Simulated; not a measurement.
The numbers below are computed, except where a source is named.
Ionisation ladder of radium, from Ra66+ to Ra87+. Each ion is in the ground configuration listed by NIST, and IE = E(next ion) - E(this ion), with E = 0 for the bare nucleus. Level of theory: non-relativistic Kohn-Sham, PBE, spin-polarised, spherical densities, point nucleus; open shells are filled with parallel spins first (spin-orbit coupling, left out, can overturn this in heavy ions); relativity is left out, which matters for an element this heavy (a radial shooting solver on a logarithmic mesh with Libxc functionals).

Ra66+: configuration [Ar] 3d4; E (hartree) -18555.8211; IE, Delta-SCF (eV) 7589.9; -e(HOMO) (eV) 7507.6; HOMO 3d up; <r> HOMO (bohr) 0.139; IE, NIST (eV) 7720; kind theory; error (eV) -130.1
Ra67+: configuration [Ar] 3d3; E (hartree) -18276.8982; IE, Delta-SCF (eV) 7754.8; -e(HOMO) (eV) 7672.3; HOMO 3d up; <r> HOMO (bohr) 0.138; IE, NIST (eV) 7890; kind theory; error (eV) -135.2
Ra68+: configuration [Ar] 3d2; E (hartree) -17991.9131; IE, Delta-SCF (eV) 7920.3; -e(HOMO) (eV) 7837.5; HOMO 3d up; <r> HOMO (bohr) 0.137; IE, NIST (eV) 8080; kind theory; error (eV) -159.7
Ra69+: configuration [Ar] 3d1; E (hartree) -17700.8459; IE, Delta-SCF (eV) 8086.1; -e(HOMO) (eV) 8003.2; HOMO 3d up; <r> HOMO (bohr) 0.136; IE, NIST (eV) 8250; kind theory; error (eV) -163.9
Ra70+: configuration [Ar]; E (hartree) -17403.6872; IE, Delta-SCF (eV) 8537.3; -e(HOMO) (eV) 8466.8; HOMO 3p; <r> HOMO (bohr) 0.158; IE, NIST (eV) 8730; kind theory; error (eV) -192.7
Ra71+: configuration [Ne] 3s2 3p5; E (hartree) -17089.9463; IE, Delta-SCF (eV) 8677.5; -e(HOMO) (eV) 8607.7; HOMO 3p down; <r> HOMO (bohr) 0.158; IE, NIST (eV) 8880; kind theory; error (eV) -202.5
Ra72+: configuration [Ne] 3s2 3p4; E (hartree) -16771.0530; IE, Delta-SCF (eV) 8815.4; -e(HOMO) (eV) 8747.0; HOMO 3p down; <r> HOMO (bohr) 0.157; IE, NIST (eV) 9040; kind theory; error (eV) -224.6
Ra73+: configuration [Ne] 3s2 3p3; E (hartree) -16447.0937; IE, Delta-SCF (eV) 8997.8; -e(HOMO) (eV) 8926.0; HOMO 3p up; <r> HOMO (bohr) 0.156; IE, NIST (eV) 9200; kind theory; error (eV) -202.2
Ra74+: configuration [Ne] 3s2 3p2; E (hartree) -16116.4291; IE, Delta-SCF (eV) 9140.6; -e(HOMO) (eV) 9069.5; HOMO 3p up; <r> HOMO (bohr) 0.156; IE, NIST (eV) 10190; kind theory; error (eV) -1049.4
Ra75+: configuration [Ne] 3s2 3p1; E (hartree) -15780.5195; IE, Delta-SCF (eV) 9280.8; -e(HOMO) (eV) 9211.3; HOMO 3p up; <r> HOMO (bohr) 0.155; IE, NIST (eV) 10360; kind theory; error (eV) -1079.2
Ra76+: configuration [Ne] 3s2; E (hartree) -15439.4550; IE, Delta-SCF (eV) 9571.2; -e(HOMO) (eV) 9509.5; HOMO 3s; <r> HOMO (bohr) 0.165; IE, NIST (eV) 10720; kind theory; error (eV) -1148.8
Ra77+: configuration [Ne] 3s1; E (hartree) -15087.7196; IE, Delta-SCF (eV) 9718.5; -e(HOMO) (eV) 9656.6; HOMO 3s up; <r> HOMO (bohr) 0.164; IE, NIST (eV) 10890; kind theory; error (eV) -1171.5
Ra78+: configuration [Ne]; E (hartree) -14730.5698; IE, Delta-SCF (eV) 22537; -e(HOMO) (eV) 22349; HOMO 2p; <r> HOMO (bohr) 0.0598; IE, NIST (eV) 22900; kind theory; error (eV) -362.8
Ra79+: configuration [He] 2s2 2p5; E (hartree) -13902.3444; IE, Delta-SCF (eV) 22911; -e(HOMO) (eV) 22725; HOMO 2p down; <r> HOMO (bohr) 0.0595; IE, NIST (eV) 23300; kind theory; error (eV) -389.1
Ra80+: configuration [He] 2s2 2p4; E (hartree) -13060.3834; IE, Delta-SCF (eV) 23277; -e(HOMO) (eV) 23096; HOMO 2p down; <r> HOMO (bohr) 0.0592; IE, NIST (eV) 23750; kind theory; error (eV) -472.8
Ra81+: configuration [He] 2s2 2p3; E (hartree) -12204.9624; IE, Delta-SCF (eV) 23774; -e(HOMO) (eV) 23582; HOMO 2p up; <r> HOMO (bohr) 0.0589; IE, NIST (eV) 24160; kind theory; error (eV) -385.7
Ra82+: configuration [He] 2s2 2p2; E (hartree) -11331.2718; IE, Delta-SCF (eV) 24157; -e(HOMO) (eV) 23966; HOMO 2p up; <r> HOMO (bohr) 0.0586; IE, NIST (eV) 27830; kind theory; error (eV) -3673.4
Ra83+: configuration [He] 2s2 2p1; E (hartree) -10443.5345; IE, Delta-SCF (eV) 24531; -e(HOMO) (eV) 24346; HOMO 2p up; <r> HOMO (bohr) 0.0584; IE, NIST (eV) 28370; kind theory; error (eV) -3839.0
Ra84+: configuration [He] 2s2; E (hartree) -9542.0385; IE, Delta-SCF (eV) 25049; -e(HOMO) (eV) 24912; HOMO 2s; <r> HOMO (bohr) 0.0694; IE, NIST (eV) 29050; kind theory; error (eV) -4001.5
Ra85+: configuration [He] 2s1; E (hartree) -8621.5213; IE, Delta-SCF (eV) 25402; -e(HOMO) (eV) 25265; HOMO 2s up; <r> HOMO (bohr) 0.0691; IE, NIST (eV) 29479.8; kind theory; error (eV) -4077.9
Ra86+: configuration [He]; E (hartree) -7688.0190; IE, Delta-SCF (eV) 103855; -e(HOMO) (eV) 103311; HOMO 1s; <r> HOMO (bohr) 0.0171; IE, NIST (eV) 116853.5; kind theory; error (eV) -12998.8
Ra87+: configuration 1s1; E (hartree) -3871.4295; IE, Delta-SCF (eV) 105347; -e(HOMO) (eV) 104800; HOMO 1s up; <r> HOMO (bohr) 0.0171; IE, NIST (eV) 118930; kind theory; error (eV) -13582.5

Reference values: NIST Atomic Spectra Database (exp. = measured, semi-emp. = semi-empirical, theory = theoretical value adopted there). Errors are taken from the NIST values before rounding. The ionisation energy per charge of the ion left behind rises most, in proportion, at Ra86+ ([He]), from 295.37 to 1193.7 eV. Relativity is left out here, which matters for elements this heavy. Open shells are spherical and high-spin; term and fine-structure splittings are not resolved.

Time and hardware: 22 timed runs behind this took 0.02 to 0.11 s of wall time each (median 0.07 s), on one thread (processor not recorded).
